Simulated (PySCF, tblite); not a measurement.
Isomers of C7H5FO. All values are computed: GFN2-xTB (tblite) harmonic vibrations without scaling, gas phase. The method is semi-empirical: single wavenumbers can be off by several per cent or more. One conformer each.

Electronic energies: PBE0/pcSseg-1 single points on the GFN2-xTB geometries (PySCF, gas phase).

| SMILES | electronic energy, lowest = 0 (kcal/mol) |
| --- | --- |
| C#C/C=C(/C)C(F)=C=O | 105.9 |
| O=C(F)c1ccccc1 | 0.0 |
| O=Cc1ccc(F)cc1 | 17.5 |

Problem. How do GFN2-xTB zero-point energies change the relative energies?

Solution. 
```csv
SMILES,ZPE (kcal/mol),of it from modes above 1550 cm⁻¹,electronic (kcal/mol),"with ZPE, lowest = 0 (kcal/mol)",lowest mode (cm⁻¹),rings
O=C(F)c1ccccc1,62.1,29.3,0.0,0.0,55,1
O=Cc1ccc(F)cc1,61.4,28.7,17.5,16.9,87,1
C#C/C=C(/C)C(F)=C=O,58.6,31.0,105.9,102.4,38,0
```

The zero-point energies span 3.5 kcal/mol, from `C#C/C=C(/C)C(F)=C=O` to `O=C(F)c1ccccc1`. The order is unchanged.

Problem. And how do the electronic energies of GFN2-xTB itself compare?

Solution. `O=C(F)c1ccccc1` 0.0; `O=Cc1ccc(F)cc1` 12.3; `C#C/C=C(/C)C(F)=C=O` 78.3 kcal/mol, lowest = 0. Against the energies above, taken from the same isomer `O=C(F)c1ccccc1`, the largest difference is 27.6 kcal/mol.

Problem. What do entropy and thermal enthalpy add at 298.15 K and 1 bar (rigid rotor, harmonic oscillator, one conformer each)?

Solution. 
| SMILES | point group | symmetry number | S (cal/(mol K)) | H − H(0) (kcal/mol) | ZPE + H − H(0) − TS (kcal/mol) |
| --- | --- | --- | --- | --- | --- |
| O=C(F)c1ccccc1 | Cs | 1 | 85.8 | 5.19 | 41.7 |
| O=Cc1ccc(F)cc1 | Cs | 1 | 85.6 | 5.29 | 41.2 |
| C#C/C=C(/C)C(F)=C=O | Cs | 1 | 97.9 | 6.87 | 36.3 |

Wall times with 14 atoms in the input, where recorded: PBE0/pcSseg-1 NMR shielding in PySCF (3 runs), 22 to 26 s each. They ran on one thread of Arm Neoverse V1 (where recorded). Each time covers all that its run computed. Some hosts were shared with other jobs.
